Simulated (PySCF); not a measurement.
Compound: C₅H₇Cl₂FSi.
Cartesian coordinates in Å at the GFN2-xTB level; atoms count from 1:
```
atom  x, y, z in Å
C1     3.1708    0.3142    1.1191
C2     2.0915   -0.2089    1.0324
Si3    0.4323   -1.0185    0.9270
C4    -0.4193   -0.2224   -0.6135
C5    -1.9135   -0.5048   -0.5614
F6    -2.1170   -1.8251   -0.2363
C7    -0.1320    1.2511   -0.6965
Cl8   -0.6432    2.0906    0.7830
Cl9   -0.9452    2.0221   -2.0960
H10    4.1162    0.7715    1.1909
H11    0.5900   -2.4441    0.6480
H12   -0.3496   -0.7361    2.1276
H13   -0.0135   -0.6816   -1.5201
H14   -2.4110   -0.3351   -1.5216
H15   -2.3994    0.0889    0.2189
H16    0.9353    1.4471   -0.8130
```

Computed at PBE0/pcSseg-1 (PySCF, non-relativistic), with Q(35Cl) = −0.0817 b: Cl8, 35Cl (I = 3/2): χzz = -76.87 MHz, η = 0.044; Cl9, 35Cl (I = 3/2): χzz = -77.06 MHz, η = 0.030.

Q: Where would the pure quadrupole (NQR) lines of 35Cl at Cl8 fall for the rigid, isolated species?

A: From ν = (|χ|/2)√(1 + η²/3): ν = 38.45 MHz (alkyl chlorine). For 37Cl the ratio of quadrupole moments, 0.7881, gives 30.30 MHz.

Q: Find the zero-field quadrupole resonance frequencies of 35Cl at Cl9.

A: From ν = (|χ|/2)√(1 + η²/3): ν = 38.54 MHz (alkyl chlorine). For 37Cl the ratio of quadrupole moments, 0.7881, gives 30.37 MHz.

Q: Apply the simplest Townes–Dailey estimate (no s hybridisation, no π bonding), ionic character = 1 − χzz/χ0, where χ0 is the coupling for one missing p electron along the bond: −109.74 MHz for 35Cl.

A: Cl8 on C7: 1 − (-76.87)/(-109.74) = 0.30; Cl9 on C7: 1 − (-77.06)/(-109.74) = 0.30. In this model a purely covalent bond gives χ0 and a free halide ion gives zero; s hybridisation or π bonding, where present, is counted here as ionic character.

In a crystal, neighbours and librations shift these lines. GFN2-xTB bond lengths can be off by several hundredths of an ångström, more for odd bonds, and the gradients follow them. The small basis limits the accuracy of the gradients.

One conformer stands for the species.

Time and hardware: the PBE0/pcSseg-1 NMR shielding run behind this (16 atoms in its input) took 56 s of wall time on one thread of Arm Neoverse V1, with a peak memory of 0.92 GiB. The host was shared, so the time is rough.
